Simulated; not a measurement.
The numbers below are computed, except where a source is named.
All-electron atom: Zn11+ in [Ar] 3d1. Level of theory: Dirac Kohn-Sham, PBE, spin-unpolarised, spherical densities, finite nucleus; open shells fill j = l - 1/2 first; Fermi nuclear charge, rms radius 3.9283 fm (a radial shooting solver on a logarithmic mesh with Libxc functionals).

Radial electron density D(r) = 4 pi r^2 rho(r):

```
   r/bohr * D(r) (the largest magnitude, 42, reaches the edge; | marks zero)
 0.002148 |*
 0.002753 | *
 0.003528 |  *
 0.004521 |    *
 0.005793 |       *
 0.007423 |           *
 0.009437 |                *
  0.01209 |                      *
   0.0155 |                              *
  0.01986 |                                     *
  0.02545 |                                            *
  0.03261 |                                               *
  0.04179 |                                              *
  0.05355 |                                          *
  0.06862 |                                       *
  0.08794 |                                        *
   0.1127 |                                               *
   0.1444 |                                                      *
   0.1836 |                                                   *
   0.2352 |                                     *
   0.3015 |                      *
   0.3863 |                   *
    0.495 |                       *
   0.6344 |                    *
   0.8129 |           *
    1.042 |  *
    1.335 |*
    1.711 *
    2.192 *
```

D(r) has 3 maxima, at r = 0.0353, 0.155, 0.532 bohr, and minima at 0.0743, 0.365 bohr, inside which lie 2.10, 10.53 electrons.

Run time: the calculation behind this took 0.09 s of wall time on one thread (processor not recorded).
